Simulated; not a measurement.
Values are calculated unless marked as measured or tabulated.
Neutral molybdenum, configuration [Kr] 4d5 5d1 (not the ground configuration). Level of theory: scalar-relativistic Kohn-Sham, exchange-only LDA, spin-unpolarised, spherical densities, point nucleus (a radial shooting solver on a logarithmic mesh with Libxc functionals).

Unscreened Slater integrals over Kohn-Sham orbitals (eV).

F0(5d,5d): 2.0506
F2(5d,5d): 1.0694
F4(5d,5d): 0.69738
F0(5d,4d): 2.7118
F2(5d,4d): 0.23245
F4(5d,4d): 0.076997
G0(5d,4d): 0.063820
G2(5d,4d): 0.063785
G4(5d,4d): 0.047003
F0(5d,4p): 2.7442
F2(5d,4p): 0.14810
G1(5d,4p): 0.10045
G3(5d,4p): 0.063435
F0(5d,4s): 2.7512
G2(5d,4s): 0.077337
F0(4d,4d): 12.912
F2(4d,4d): 6.2256
F4(4d,4d): 3.9873
F0(4d,4p): 15.395
F2(4d,4p): 7.0930
G1(4d,4p): 8.6281
G3(4d,4p): 5.1973
F0(4d,4s): 15.891
G2(4d,4s): 5.9861
F0(4p,4p): 19.792
F2(4p,4p): 10.345
F0(4p,4s): 20.844
G1(4p,4s): 14.061
F0(4s,4s): 22.100

Derived for the open shells (J is the average intra-shell exchange parameter used in DFT+U). 4d: Racah B = F2/49 - 5 F4/441 = 0.08185 eV, C = 35 F4/441 = 0.3165 eV, C/B = 3.87, F4/F2 = 0.640, J = (F2 + F4)/14 = 0.7295 eV. 5d: Racah B = F2/49 - 5 F4/441 = 0.01392 eV, C = 35 F4/441 = 0.05535 eV, C/B = 3.98, F4/F2 = 0.652, J = (F2 + F4)/14 = 0.1262 eV.

Run time: the run behind this needed 0.1 s of wall time on one thread (processor not recorded).
